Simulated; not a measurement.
Isolated molecules relaxed with PBE0-D4/def2-TZVP; ΔE leaves out vibrations. CBS: MP2 limit from def2 TZ/QZ plus the TZ coupled-cluster correction, frozen cores. This one scheme is used for every species. One conformer a species, not always the lowest.

Reaction (ligand exchange at the Si–C bond): `F[SiH2]C#C[SiH2]Cl` + `CO[SiH2]S` → `CO[SiH2]S[SiH2]Cl` + `C#C[SiH2]F`

| species | CCSD(T)/CBS(def2) energy (Eh) |
| --- | --- |
| `F[SiH2]C#C[SiH2]Cl` | -1216.31110 |
| `CO[SiH2]S` | -803.74459 |
| `CO[SiH2]S[SiH2]Cl` | -1553.28603 |
| `C#C[SiH2]F` | -466.78369 |

(1) Work out ΔE.

Largest T1 diagnostic among the species: 0.012.

Results:

(1) ΔE = (-1553.28603) + (-466.78369) − (-1216.31110) − (-803.74459) = -0.01403 Eh = -8.8 kcal/mol.

The D4 term adds −3.6 kcal/mol with B3LYP and −2.0 kcal/mol with PBE0; it sums over pairs of atoms, weighted by their polarisabilities, and B3LYP, whose exchange is more repulsive, gets the larger term. In def2-TZVPP, CCSD(T) changes the Hartree–Fock value by −3.0 kcal/mol (the triples alone add −0.6 kcal/mol) and MP2 changes it by −3.8 kcal/mol.

B3LYP here is the variant with VWN-RPA as its local correlation; programs differ in this.

Wall times of runs on species here: PBE0-D4/def2-TZVP vibrational analysis (3 runs), 42 s to 4.4 min each. They ran on 2 to 4 threads of AMD EPYC 7R13 or Intel Xeon Platinum 8259CL (where recorded), plus one NVIDIA H100 GPU for one of the runs. Some shared hosts and GPUs; development build.
